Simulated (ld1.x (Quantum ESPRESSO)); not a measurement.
# How hard is this thorium (Th) RRKJ potential?

```json
{"Element": "thorium", "Generator": "ld1.x (Quantum ESPRESSO) 7.5", "Type": "norm-conserving RRKJ (Kleinman–Bylander form)", "Functional": "revPBE", "Relativity": "scalar-relativistic", "Frozen core": "[Xe] 4f14 5d10", "Valence charge": "12", "Reference configuration": "5f0 6s2 6p6 6d2 7s0 7p0 (charge +2)", "Partial waves": "6p (bound): rc 2.60 bohr; 6d (bound): rc 3.85 bohr; 5f (bound, empty): rc 1.35 bohr; 6s (bound): rc 1.60 bohr", "Local potential": "the s channel", "Core correction": "Bessel-smoothed model core, default radius (core density twice the valence density)", "rho0": "0.005"}
```

The pseudo-atom Hamiltonian at the reference potential is diagonalised in spherical Bessel functions j_l(qr) that vanish at 20 bohr, with q² up to the cutoff. All-electron valence levels (Ry): 6p -2.6546, 7p -0.7504, 6d -1.0890, 5f -1.2170, 6s -4.3160, 7s -1.0921.

Problem. How do the lowest levels (Ry) of each channel move with the cutoff, and are there ghosts?

Solution.

```
cutoff (Ry)     p #1     p #2     p #3     d #1     d #2     f #1     f #2     s #1     s #2     s #3  Σ f·Δε (mRy)
          8  -2.6231  -0.7489  -0.3436  -1.0877  -0.4221  -0.4179  -0.2190  -3.8500  -0.9813  -0.4291        1123.7
         18  -2.6527  -0.7546  -0.3459  -1.0890  -0.4228  -0.5043  -0.2575  -4.2719  -1.0904  -0.4680         100.0
         30  -2.6545  -0.7562  -0.3467  -1.0890  -0.4229  -0.6480  -0.2933  -4.2829  -1.0940  -0.4694          66.8
         50  -2.6546  -0.7563  -0.3468  -1.0890  -0.4229  -1.0245  -0.3305  -4.3143  -1.1006  -0.4716           3.6
         70  -2.6546  -0.7563  -0.3468  -1.0890  -0.4229  -1.1934  -0.3386  -4.3150  -1.1009  -0.4717           2.2
        110  -2.6546  -0.7563  -0.3468  -1.0890  -0.4229  -1.2171  -0.3395  -4.3160  -1.1011  -0.4717           0.1
        400  -2.6546  -0.7563  -0.3468  -1.0890  -0.4229  -1.2172  -0.3395  -4.3161  -1.1011  -0.4717           0.0
```

Result: no extra level below or beside the all-electron valence levels (p, d, f, s tested); 10 mRy is reached at 45 Ry and 1 mRy at 90 Ry.

The cutoffs count occupied waves only; the empty 5f level needs 80 Ry at the loose tolerance. 3 of 7 tests not solved or not reliable.

Cost: the run behind this took 3.4 s on one thread (processor not recorded).
